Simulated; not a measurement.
Reaction (ligand exchange at the Sn–C bond): `N#[C][Sn]([Cl])([Cl])[Cl]` + NH₃ → `[NH2][Sn]([Cl])([Cl])[Cl]` + `C#N`

Computed with an electronic-structure code on PBE0-D4/def2-TZVP structures; ΔE is electronic, products minus reactants. CBS: MP2 limit from def2 TZ/QZ plus the TZ coupled-cluster correction, frozen cores. This one scheme is used for every species. Elements past krypton have def2 core potentials. For Sn outer-core shells are correlated without core-valence functions, which leaves a few kJ/mol of doubt a bond. Each species was taken in one conformer, which may not be the lowest.

```tsv
species	CCSD(T)/CBS(def2) energy (Eh)
`N#[C][Sn]([Cl])([Cl])[Cl]`	-1686.23005
NH₃	-56.50880
`[NH2][Sn]([Cl])([Cl])[Cl]`	-1649.42005
`C#N`	-93.32098
```

(1) Work out ΔE.

Largest T1 diagnostic among the species: 0.014.

## Answers

(1) ΔE = (-1649.42005) + (-93.32098) − (-1686.23005) − (-56.50880) = -0.00218 Eh = -5.7 kJ/mol.

At CCSD(T), def2-SVP lies +3.9 kJ/mol from the extrapolated value and def2-TZVPP +3.4 kJ/mol. Leaving LDA and LC-ωPBE aside and taking each functional with its dispersion term where it has one, the values, not all of them listed here, spread over 5.3 kJ/mol, from BLYP-D4 to PBE-QIDH. LDA lies −5.0 kJ/mol from PBE without D4.

Wall-clock times of runs on species here (3 to 7 atoms): BLYP-D4/def2-TZVPP single point (4 runs), 0.3 to 6 s each; PBE0-D4/def2-TZVP vibrational analysis (4 runs), 3.6 s to 8.9 min each. They ran on 2 to 4 threads of AMD EPYC 7R13 or Arm Neoverse V1 (where recorded). Some hosts were shared with other jobs. The program was a development build.
